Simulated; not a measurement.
Results of a calculation; reference values are marked as such.
Species: Th LII. Configuration: [Kr] 4d3 (the NIST ground configuration). Level of theory: non-relativistic Kohn-Sham, LB94 model potential, spin-polarised, spherical densities, point nucleus; open shells are filled with parallel spins first (spin-orbit coupling, left out, can overturn this in heavy ions); relativity is left out, which matters for an element this heavy (a radial shooting solver on a logarithmic mesh with Libxc functionals).

Unscreened Slater integrals over Kohn-Sham orbitals (eV). They are taken over the spin-up orbitals.

| integral | value |
|---|---|
| F0(4d,4d) | 76.248 |
| F2(4d,4d) | 38.878 |
| F4(4d,4d) | 26.544 |
| F0(4d,4p) | 74.404 |
| F2(4d,4p) | 37.968 |
| G1(4d,4p) | 45.619 |
| G3(4d,4p) | 29.659 |
| F0(4d,4s) | 73.769 |
| G2(4d,4s) | 34.580 |
| F0(4d,3d) | 97.216 |
| F2(4d,3d) | 29.554 |
| F4(4d,3d) | 14.980 |
| G0(4d,3d) | 9.1286 |
| G2(4d,3d) | 11.865 |
| G4(4d,3d) | 9.4450 |
| F0(4p,4p) | 72.983 |
| F2(4p,4p) | 38.084 |
| F0(4p,4s) | 72.402 |
| G1(4p,4s) | 48.580 |
| F0(4p,3d) | 92.766 |
| F2(4p,3d) | 26.367 |
| G1(4p,3d) | 8.4464 |
| G3(4p,3d) | 8.5431 |
| F0(4s,4s) | 71.892 |
| F0(4s,3d) | 91.106 |
| G2(4s,3d) | 7.9347 |
| F0(3d,3d) | 173.70 |
| F2(3d,3d) | 89.654 |
| F4(3d,3d) | 57.955 |

Derived for the open shells (J is the average intra-shell exchange parameter used in DFT+U). 4d: Racah B = F2/49 - 5 F4/441 = 0.4925 eV, C = 35 F4/441 = 2.107 eV, C/B = 4.28, F4/F2 = 0.683, J = (F2 + F4)/14 = 4.673 eV.

Timing: the calculation behind this took 0.14 s of wall time on one thread (processor not recorded).
